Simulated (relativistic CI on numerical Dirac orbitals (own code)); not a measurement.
**Electric-dipole lines of Og60+**

These numbers are calculated, not measured: Dirac-Coulomb-Breit CI, separate exchange-only KLI orbitals for each configuration, model QED (radiative potential, 1s self-energy scaled to tabulated hydrogen-like ionisation energies up to Z = 110 and extrapolated), unscaled Slater integrals (own radial code, finite nucleus).

CI space (outside the closed core [Ar] 3d10): 4s²4p⁶4d¹⁰4f¹², 4s²4p⁶4d⁹4f¹³, 4s²4p⁶4d¹⁰4f¹¹5s, 4s²4p⁶4d⁸4f¹⁴, 4s²4p⁶4d¹⁰4f¹⁰5s², 4s²4p⁵4d¹⁰4f¹³, 4s²4p⁶4d¹⁰4f¹¹5p, 4s²4p⁶4d¹⁰4f¹⁰5s5p, 4s²4p⁶4d⁹4f¹²5s, 4s²4p⁶4d⁸4f¹³5s, 4s²4p⁴4d¹⁰4f¹⁴, 4s4p⁶4d¹⁰4f¹³, 4s²4p⁶4d¹⁰4f¹¹5f, 4s²4p⁵4d¹⁰4f¹¹5s², 4p⁶4d¹⁰4f¹⁴, 4s4p⁶4d⁹4f¹⁴. Levels of other configurations are missing.

```
λ vac (nm)                       Lower                      Upper   A (s⁻¹)  log gf  S velocity/length
    1.7391      4s²4p⁶4d¹⁰4f¹² ³H5 [5]   4s²4p⁶4d⁹4f¹³ ¹H°5 [185]  1.29e+12   -0.19               0.96
    1.7415     4s²4p⁶4d¹⁰4f¹² ³F2 [12]   4s²4p⁶4d⁹4f¹³ ¹P°1 [197]  5.90e+12   -0.09               0.95
    1.7472     4s²4p⁶4d¹⁰4f¹² ³H4 [11]   4s²4p⁶4d⁹4f¹³ ³G°3 [196]  1.24e+13    0.60               0.91
    1.7689      4s²4p⁶4d¹⁰4f¹² ¹G4 [6]   4s²4p⁶4d⁹4f¹³ ³D°3 [181]  4.42e+12    0.16               0.92
    1.7711      4s²4p⁶4d¹⁰4f¹² ³F3 [7]   4s²4p⁶4d⁹4f¹³ ³D°3 [181]  3.36e+12    0.04               0.96
    1.7720      4s²4p⁶4d¹⁰4f¹² ¹I6 [9]   4s²4p⁶4d⁹4f¹³ ¹H°5 [185]  1.01e+13    0.72               0.88
    1.7745      4s²4p⁶4d¹⁰4f¹² ³H5 [5]   4s²4p⁶4d⁹4f¹³ ³G°4 [175]  6.46e+12    0.44               0.91
    1.7757      4s²4p⁶4d¹⁰4f¹² ³P2 [8]   4s²4p⁶4d⁹4f¹³ ³P°2 [184]  3.46e+12   -0.09               0.97
    1.7821      4s²4p⁶4d¹⁰4f¹² ¹G4 [6]   4s²4p⁶4d⁹4f¹³ ³G°4 [175]  2.62e+12    0.05               0.96
    1.7898     4s²4p⁶4d¹⁰4f¹² ³P1 [10]   4s²4p⁶4d⁹4f¹³ ³P°2 [184]  3.52e+12   -0.07               1.03
    1.8041     4s²4p⁶4d¹⁰4f¹² ³F2 [12]   4s²4p⁶4d⁹4f¹³ ³F°2 [192]  6.99e+12    0.23               0.99
    1.8083     4s²4p⁶4d¹⁰4f¹² ³H4 [11]   4s²4p⁶4d⁹4f¹³ ³H°4 [189]  2.93e+12    0.11               0.97
    2.1011      4s²4p⁶4d¹⁰4f¹² ¹D2 [3]    4s²4p⁶4d⁹4f¹³ ¹P°1 [67]  2.90e+12   -0.24               0.95
    2.1020      4s²4p⁶4d¹⁰4f¹² ³H6 [1]    4s²4p⁶4d⁹4f¹³ ³G°5 [63]  7.95e+12    0.76               0.89
    2.1068      4s²4p⁶4d¹⁰4f¹² ³F4 [2]    4s²4p⁶4d⁹4f¹³ ³D°3 [64]  5.42e+12    0.40               0.92
    2.1146      4s²4p⁶4d¹⁰4f¹² ³H5 [5]   4s²4p⁶4d⁹4f¹³ ³H°5 [102]  9.49e+11   -0.15               0.97
    2.1342      4s²4p⁶4d¹⁰4f¹² ³F3 [7]   4s²4p⁶4d⁹4f¹³ ³D°2 [100]  3.36e+12    0.06               0.93
    2.1362      4s²4p⁶4d¹⁰4f¹² ³P2 [8]   4s²4p⁶4d⁹4f¹³ ³D°1 [106]  3.49e+12   -0.15               0.96
    2.1403      4s²4p⁶4d¹⁰4f¹² ¹D2 [3]    4s²4p⁶4d⁹4f¹³ ³D°3 [64]  9.17e+11   -0.36               1.11
    2.1439      4s²4p⁶4d¹⁰4f¹² ¹G4 [6]    4s²4p⁶4d⁹4f¹³ ³F°3 [97]  3.32e+12    0.20               0.91
    2.1447      4s²4p⁶4d¹⁰4f¹² ³H5 [5]    4s²4p⁶4d⁹4f¹³ ³G°4 [94]  3.54e+12    0.34               0.90
    2.1471      4s²4p⁶4d¹⁰4f¹² ³F3 [7]    4s²4p⁶4d⁹4f¹³ ³F°3 [97]  1.65e+12   -0.10               0.99
    2.1560      4s²4p⁶4d¹⁰4f¹² ¹G4 [6]    4s²4p⁶4d⁹4f¹³ ³G°4 [94]  1.20e+12   -0.12               1.00
    2.1561      4s²4p⁶4d¹⁰4f¹² ³P0 [4]    4s²4p⁶4d⁹4f¹³ ¹P°1 [67]  2.38e+12   -0.30               1.07
    2.1635      4s²4p⁶4d¹⁰4f¹² ¹I6 [9]   4s²4p⁶4d⁹4f¹³ ³H°5 [102]  3.11e+12    0.38               0.86
    2.1767      4s²4p⁶4d¹⁰4f¹² ¹D2 [3]    4s²4p⁶4d⁹4f¹³ ¹D°2 [60]  4.32e+12    0.19               0.99
    2.1862      4s²4p⁶4d¹⁰4f¹² ³F4 [2]    4s²4p⁶4d⁹4f¹³ ³F°4 [50]  3.11e+12    0.30               0.97
    2.1883      4s²4p⁶4d¹⁰4f¹² ³H6 [1]    4s²4p⁶4d⁹4f¹³ ³H°6 [43]  1.29e+12    0.08               0.96
    9.8286  4s²4p⁶4d¹⁰4f¹¹5s ⁵I°8 [14]  4s²4p⁶4d¹⁰4f¹¹5p ⁵H7 [92]  6.28e+10    0.13               0.66
    9.9419  4s²4p⁶4d¹⁰4f¹¹5s ³I°7 [15]  4s²4p⁶4d¹⁰4f¹¹5p ³K8 [93]  5.83e+10    0.17               0.95
```

Terms are leading LS components. Brackets give the number of a level in order of energy, since labels repeat. The list gives strong lines, with weight on those to low levels, among the lowest 200 of 2843 levels, so that lines to higher ones, which can be the strongest, are missing. Levels whose partners in the same complex of configurations lie outside the list can be far off, and so can their lines. Rates are taken at the computed energies, electric ones in the length gauge. A velocity-to-length ratio far from 1 marks an uncertain rate.

At this charge energies of transitions that change n are usually good to better than 1 %, and those within a shell (Δn = 0) to a few per cent.

(1) From the table, what is the radiative lifetime of 4s²4p⁶4d⁹4f¹³ ¹H°5?

Results:

(1) The listed rates from this level add up to about 1.14e+13 s⁻¹, 98 % of its decay; with all channels τ = 8.62e-14 s.

LS names give the leading component of a level, which can be under half, so a name can repeat, a term be missing and a line seem to break the LS rules.

Cost: the run behind this took 2.8 s on one thread (processor not recorded).
